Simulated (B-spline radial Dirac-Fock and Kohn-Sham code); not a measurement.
## Core and valence levels of Am⁵³⁺

System: the Am⁵³⁺ ion in the configuration [Kr] 4d6; nuclear rms radius 5.9048 fm (A = 243).

Level of theory: Dirac-Fock energy differences between relaxed states, corrected for Breit and QED terms; a B-spline atomic structure program. No correlation. Energies are counted from the vacuum level.

All terms are in eV, carry their sign (relaxation lowers the binding energy) and add up to the binding energy; ⟨r⟩ is the mean radius of the orbital in the initial state.

```
subshell  −ε (Koopmans)  relaxation    Breit      QED  binding energy  ⟨r⟩ (bohr)
       K       128679.9      -72.42  -539.40  -287.53        127780.6       0.013
      L1        26766.1      -30.42   -69.58   -48.64         26617.5       0.054
      L2        25911.9      -36.20  -113.78    -4.60         25757.3       0.043
      L3        21410.2      -29.82   -59.97    -6.55         21313.9       0.054
      M1         8897.2       -8.53   -15.15   -11.69          8861.9       0.139
      M2         8515.4       -9.69   -24.55    -1.48               ?       0.130
      M3         7433.4       -7.70   -12.54    -1.87          7411.3       0.148
      M4         6846.5      -10.18   -10.97     0.76          6826.1       0.128
      M5         6631.8       -9.38    -7.51     0.23          6615.1       0.133
      N1         4038.4       -1.41    -4.82    -3.73          4028.4       0.283
      N2         3859.6       -1.57    -7.60    -0.45          3850.0       0.278
      N3         3511.2       -1.23    -3.80    -0.61          3505.5       0.305
    N4,5         3208.0       -1.35    -2.51     0.12          3204.3       0.300
```

**Question.** Which binding energy belongs in the row of M2?

**Answer.** 8479.7 eV, the sum of the terms in that row (to rounding).

For the deepest level, K (1s), the Breit terms make up -0.422 % of the binding energy, QED -0.225 % and orbital relaxation -0.057 %.

Spin-orbit splittings: 2p 4443.5 eV, 3p 1068.3 eV, 3d 211.0 eV, 4p 344.5 eV.

Going to the tabulated ground configuration of the next ion removes an electron from N4,5 (4d), computed at 3204.3 eV. NIST lists 3178 ± 5 eV as the ionisation energy of this species (theoretical), -26.30 eV from the computed value. Where a p, d or f shell is open in either ion the computed value averages over both j values and all terms, while the table refers to the lowest levels; that difference holds spin-orbit splitting (largest in heavy or highly charged ions), term energies where several electrons share open shells, and correlation, and it can reach 10 % or more.
